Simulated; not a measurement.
All-electron atom: the nobelium ion No13+ in [Hg] 5f7 6p2 (the NIST ground configuration). Calculated with a radial shooting solver on a logarithmic mesh with Libxc functionals: scalar-relativistic Kohn-Sham, LB94 model potential, spin-polarised, spherical densities, finite nucleus; open shells are filled with parallel spins first (spin-orbit coupling, left out, can overturn this in heavy ions); Fermi nuclear charge, rms radius 5.9 fm (estimated from 0.836 A^(1/3) + 0.57 fm).

Unscreened Slater integrals over Kohn-Sham orbitals (hartree). They are taken over the spin-up orbitals.

integral,value
"F0(6p,6p)",0.73160
"F2(6p,6p)",0.40413
"F0(6p,5f)",0.83476
"F2(6p,5f)",0.36477
"G2(6p,5f)",0.18155
"G4(6p,5f)",0.14777
"F0(6p,6s)",0.77806
"G1(6p,6s)",0.48854
"F0(6p,5d)",0.86948
"F2(6p,5d)",0.32495
"G1(6p,5d)",0.093985
"G3(6p,5d)",0.094088
"F0(5f,5f)",1.0748
"F2(5f,5f)",0.55683
"F4(5f,5f)",0.37363
"F6(5f,5f)",0.27841
"F0(5f,6s)",0.92328
"G3(5f,6s)",0.25053
"F0(5f,5d)",1.1668
"F2(5f,5d)",0.59533
"F4(5f,5d)",0.39829
"G1(5f,5d)",0.73554
"G3(5f,5d)",0.46338
"G5(5f,5d)",0.33436
"F0(6s,6s)",0.84160
"F0(6s,5d)",0.97178
"G2(6s,5d)",0.17558
"F0(5d,5d)",1.2918
"F2(5d,5d)",0.68527
"F4(5d,5d)",0.46999

Derived for the open shells (J is the average intra-shell exchange parameter used in DFT+U). 5f: F4/F2 = 0.671, F6/F2 = 0.500, J = (286 F2 + 195 F4 + 250 F6)/6435 = 0.04689 hartree. 6p: J = F2/5 = 0.08083 hartree.

Cost: the run behind this needed 0.33 s of wall time on one thread (processor not recorded).
